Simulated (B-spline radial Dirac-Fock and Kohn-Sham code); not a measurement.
# Electron momentum distribution of Np⁴⁴⁺: Compton profiles

System: neptunium as Np⁴⁴⁺, configuration 1s2 2s2 2p6 3s2 3p6 3d10 4s2 4p6 4d10 4f3.

Input file task.json (cfg lists n, l and occupation; rrms is the nuclear radius in fm):

```json
{"items": [{
  "Z": 93,
  "q": 44,
  "cfg": [[1, 0, 2], [2, 0, 2], [2, 1, 6], [3, 0, 2], [3, 1, 6], [3, 2, 10], [4, 0, 2], [4, 1, 6], [4, 2, 10], [4, 3, 3]],
  "A": 237,
  "rrms": 5.7436,
  "do": ["scatter"],
  "s": [0.0, 0.05, 0.1, 0.15, 0.2, 0.25, 0.3, 0.35, 0.4, 0.45, 0.5, 0.6, 0.7, 0.8, 0.9, 1.0, 1.1, 1.2, 1.4, 1.6, 1.8, 2.0, 2.5, 3.0, 3.5, 4.0, 5.0, 6.0],
  "pz": [0, 0.1, 0.15, 0.21, 0.31, 0.46, 0.67, 0.99, 1.4, 2.1, 3.1, 4.5, 6.7, 9.8, 14.0, 21.0, 31.0, 45.0, 66.0, 96.0, 140.0],
  "hv_scatter": [1000, 2000, 8047.8, 20000, 30000, 100000, 200000, 1000000]
}]}
```

Command: `python xray_run.py task.json out`

Method: the impulse approximation on Dirac-Fock orbitals of the configuration average with a finite nucleus. Computed with an atomic code on a B-spline grid. pz is in atomic units of momentum; subshell profiles are per electron, for a selection of subshells; open shells are spread over both j values by their weights.

```
  pz   J total   J 4p1/2   J 4d3/2   J 4d5/2   J 4f7/2
   0     1.989    0.0656    0.0518    0.0530    0.0397
0.67     1.982    0.0656    0.0518    0.0530    0.0397
0.99     1.974    0.0656    0.0518    0.0530    0.0397
 1.4     1.960    0.0654    0.0518    0.0530    0.0397
 2.1     1.922    0.0646    0.0518    0.0529    0.0397
 3.1     1.841    0.0613    0.0514    0.0525    0.0397
 4.5     1.671    0.0514    0.0492    0.0500    0.0394
 6.7     1.318    0.0290    0.0386    0.0385    0.0372
 9.8    0.8619   0.00873    0.0172    0.0163    0.0276
  14    0.5232   0.00546   0.00389   0.00370    0.0126
  21    0.2699   0.00260   0.00258   0.00266   0.00225
  31    0.1166  0.000380   0.00112   0.00104  0.000189
  45   0.04452  0.000298  0.000194  0.000159  9.46e-06
  66   0.01543  0.000124  1.70e-05  1.20e-05    < 1e-6
  96  0.005386  2.82e-05  1.13e-06    < 1e-6    < 1e-6
 140  0.001721  5.03e-06    < 1e-6    < 1e-6    < 1e-6
```

J(0) = 1.989. The 4d5/2 subshell gives the largest part, 16 %.

Mean momentum ⟨p⟩ by subshell (a.u.): 1s1/2 114, 2s1/2 40.4, 2p1/2 52.3, 2p3/2 41.9, 3s1/2 20.2, 3p1/2 23.9, 3p3/2 20.8, 3d3/2 25.0, 3d5/2 24.1, 4s1/2 11.6, 4p1/2 13.0, 4p3/2 11.9, 4d3/2 13.4, 4d5/2 13.1, 4f5/2 14.6, 4f7/2 14.4.
